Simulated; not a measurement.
## Energy profile

The step: C₂H₆BFO ([CH3][O][B]([CH3])[F]) → CH₂BF ([CH2][B][F]) + CH₄O ([CH3][OH]) (still joined by a long B–O bond); bonds formed: O2–H5; bonds broken: C4–H5; bonds weakened to dative contacts: B1–O2 (atoms numbered as in the saddle structure below).

B1  (-0.045, 0.700, -0.872)
O2  (0.739, 0.223, 0.348)
C3  (0.964, -1.169, 0.597)
C4  (-1.365, 1.016, -0.356)
H5  (-0.174, 0.798, 0.724)
F6  (0.694, 0.910, -1.949)
H7  (1.541, -1.572, -0.235)
H8  (0.014, -1.699, 0.681)
H9  (1.532, -1.265, 1.521)
H10  (-2.052, 1.725, -0.802)
H11  (-1.849, 0.333, 0.343)
(Å)

Electronic energies by CCSD(T) at an estimated basis limit (MP2 extrapolated from triple and quadruple zeta, plus CCSD(T) − MP2 in triple zeta), on PBE0-D4/def2-TZVP structures; C2H6BFO, closed shell; no counterpoise correction. Basis: def2-TZVPP and def2-QZVPP; cores frozen in the correlated methods. Extrapolation: Hartree–Fock as exp(−7.88 √X), correlation as X^−2.97.

Question: Give the profile in eV, counted from the start structure. (Judge from chemistry; the value comes from the calculation.)

Answer: By the calculation:
```json
{"point": "start structure", "eV": "0.000"}
{"point": "saddle", "eV": "3.721"}
{"point": "end structure", "eV": "3.092"}
{"point": "separated: CH2BF (linked as [CH2][B][F]; B1, C4, F6, H10, H11; singlet) + CH4O (linked as [CH3][OH]; O2, C3, H5, H7, H8, H9; singlet)", "eV": "4.036"}
```

T1 diagnostic: at most 0.014. The start structure is not quite a true minimum (one mode of 30i cm⁻¹).

For scale, one of the runs: CCSD(T)/def2-TZVPP, 239 basis functions, launched by `dft run in.yaml --threads 4 --pin off --events-out ev --progress --plain --max-ram 9574MiB`. Time: 2.2 min of wall clock on 4 CPU threads of an Arm Neoverse V2; the host was shared. Peak host memory: 4.9 GiB.
